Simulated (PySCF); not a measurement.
```xyz
8
charge 0 multiplicity 1, angstrom
At    0.0000    0.0000   -0.0009
H     0.0000    0.0000    1.8613
H     1.2194    1.3535    0.3471
H    -1.2194    1.3535    0.3471
H    -1.2194   -1.3535    0.3471
H     1.2194   -1.3535    0.3471
H     1.1297    0.0000   -1.5343
H    -1.1297    0.0000   -1.5343
```

Computed with PySCF, PBE0, basis At def2-TZVP with ECP60, H def2-TZVP (scalar-relativistic core potentials, no spin–orbit coupling, density fitting).

This geometry of AtH₇ is a stationary point at this level.

Task: What is the point group?

Result: C2v.

Task: Is it a minimum?

Result: No: it has 1 imaginary mode, at 269i cm⁻¹ (a2).

Task: List the harmonic modes with their infrared intensities.

Result: 
| symmetry | ω (cm⁻¹) | IR (km/mol) |
| --- | --- | --- |
| a2 | 269i | – |
| b1 | 196 | 6.2 |
| a1 | 855 | 77.9 |
| b2 | 897 | 240 |
| b1 | 947 | 352 |
| a1 | 970 | 329 |
| b2 | 978 | 34.8 |
| b1 | 1057 | 20.4 |
| a2 | 1112 | 0.0 |
| b2 | 1208 | 27.4 |
| a1 | 1288 | 179 |
| b1 | 1309 | 137 |
| a1 | 1352 | 458 |
| b1 | 1462 | 534 |
| a1 | 1484 | 121 |
| b2 | 1487 | 568 |
| a2 | 1567 | 0.0 |
| a1 | 1654 | 42.4 |

Task: What are the dipole moment and the gap between the highest occupied and lowest empty levels?

Result: 0.24 D and 2.17 eV.

Task: Give the atomic charges and bond orders.

Result: 
```
    atom  Mulliken  Löwdin  polar tensor  Mayer order to At1
     At1      0.40    0.59          2.51                   –
      H2     -0.06   -0.10         -0.36                0.70
H3,4,5,6     -0.04   -0.07         -0.33                0.69
    H7,8     -0.09   -0.11         -0.41                0.64
```

In C2v the vibrations span 3a2 + 5b1 + 6a1 + 4b2. The a2 modes carry no infrared intensity, as symmetry demands.

Other isomers or separated fragments may lie lower. Spin–orbit coupling, left out here, can matter for elements this heavy.

Cost: the PySCF run behind this (8 atoms in its input) took 89 s (wall time) on 2 threads of Intel Xeon Platinum 8488C (Sapphire Rapids). The host was shared with other jobs.
